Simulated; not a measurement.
A set of 12 reactions (group exchange), with CCSD(T)/CBS values in kJ/mol:

```
                                                                       reaction      ΔE
                          `O[BH][SnH2][OH]` + `NCS` → `NCBO` + `[OH][SnH2][SH]`  -147.4
                        `C[O][In]([OH])[F]` + CH₄ → `C[O][In]([CH3])[OH]` + H–F    55.3
                 `O[SiH2][AlH][SnH3]` + GeH₄ → `[GeH3][SnH3]` + `O[SiH2][AlH2]`     3.0
                            `N[SiH2][SiH2]S` + `CCl` → `S[SiH2][SiH2]CCl` + NH₃    49.2
                       `[SiH3][CH](Cl)[InH2]` + CH₄ → `CC([SiH3])Cl` + `[InH3]`    46.3
           `O[SiH](S)[SnH3]` + `[NH2][GeH3]` → `[NH2][GeH2][SnH3]` + `O[SiH2]S`   -29.0
            `N[SiH2][SiH2]S` + `C=CC(C)(C)C` → `C=C[SiH2][SiH2]S` + `CC(C)(C)N`    70.1
                            `C#CC(C)[SiH3]` + `FCSS` → `FC([SiH3])SS` + `C#CCC`     9.7
       `N[CH2][Zn][AsH2]` + `NB1C[SiH2]1` → `NB1[SiH2]C1[AsH2]` + `N[CH2][ZnH]`    86.0
                                        `CCCNCCC` + `BC#C` → `C#CBCC` + `CCCNC`   -33.3
                                `O[SiH2]/C=C/F` + `CCl` → `O[SiH2]CCl` + `C=CF`    11.8
`FCC(F)(F)C(F)(F)C(F)(F)F` + `FC(F)F` → `FC(F)(F)C(F)(F)C(F)(F)C(F)(F)F` + `CF`    37.5
```

Isolated molecules relaxed with PBE0-D4/def2-TZVP; ΔE leaves out vibrations. CBS: MP2 limit from def2 TZ/QZ plus the TZ coupled-cluster correction, frozen cores. This one scheme is used for every species. Functionals use def2-TZVPP. B3LYP here is the variant with VWN-RPA as its local correlation; programs differ in this. Elements past krypton have def2 core potentials. For As, Ge, In, Sn outer-core shells are correlated without core-valence functions, which leaves a few kJ/mol of doubt a bond. Scalar relativity is left out up to krypton. One conformer a species, not always the lowest. Close contacts that the SMILES don't draw, and that count in the energies: In···Cl 2.92 Å in `[SiH3][CH](Cl)[InH2]`.

Problem. Give the mean, mean absolute and largest difference (level minus CCSD(T)/CBS, kJ/mol) for: PBE-D4, r2SCAN-D4, PBE0-D4, B3LYP-D4, ωB97X-V, PBE, r2SCAN, B3LYP, HF/def2-TZVPP, MP2/def2-TZVPP, CCSD/def2-TZVPP, SCS-MP2/def2-QZVPP, HF/CBS(def2), MP2/CBS(def2). (Best estimate.)

Solution. The program gave:
```
             level  mean  mean absolute  largest
            PBE-D4  -1.2            4.9     -8.8
         r2SCAN-D4  -0.4            4.2     12.8
           PBE0-D4  -1.2            3.0    -13.1
          B3LYP-D4  -0.2            3.0     11.0
           ωB97X-V  -0.7            3.9    -16.3
               PBE  -0.3            5.2     -9.8
            r2SCAN  -0.2            4.4     13.8
             B3LYP   1.2            5.5     15.9
     HF/def2-TZVPP   3.1           10.2    -26.0
    MP2/def2-TZVPP  -1.1            3.7    -14.6
   CCSD/def2-TZVPP  -0.8            2.8    -11.5
SCS-MP2/def2-QZVPP   0.6            3.2     -8.2
      HF/CBS(def2)   3.5           10.4     26.9
     MP2/CBS(def2)   0.2            3.2      6.5
```

The largest T1 diagnostic in the set is 0.017, for `C[O][In]([OH])[F]` (customary mark 0.02).

CCSD(T)/CBS is a level of theory with its own doubt, and the functionals carry their triple-zeta basis error, so these figures describe this set and don't rank the functionals.

Wall times of runs on species here (2 to 22 atoms): PBE-D4/def2-TZVPP single point (45 runs), 0.2 to 12 s each on 2 to 4 threads, plus one NVIDIA H100 GPU for 4 of the runs; r2SCAN-D4/def2-TZVPP single point (45 runs), 0.5 to 7.5 s each on 2 to 4 threads, plus one NVIDIA H100 GPU for 4 of the runs; wB97X-V/def2-TZVPP single point (45 runs), 0.4 to 13 s each on 2 to 4 threads, plus one NVIDIA H100 GPU for 4 of the runs; CCSD(T)/def2-QZVPP single point (9 runs), 0.75 to 44 s each on 2 to 4 threads, plus one NVIDIA H100 GPU for one of the runs; PBE0-D4/def2-TZVP relaxation (45 runs), 0.76 s to 3 min each on 2 to 4 threads, plus one NVIDIA H100 GPU for 4 of the runs; PBE0-D4/def2-TZVP vibrational analysis (37 runs), 1.2 s to 5.1 min each on 2 to 4 threads, plus one NVIDIA H100 GPU for 2 of the runs. They ran on various AMD EPYC, Arm Neoverse and Intel Xeon processors (where recorded). Some hosts and some GPUs were shared, so the times are rough. The program was a development build.
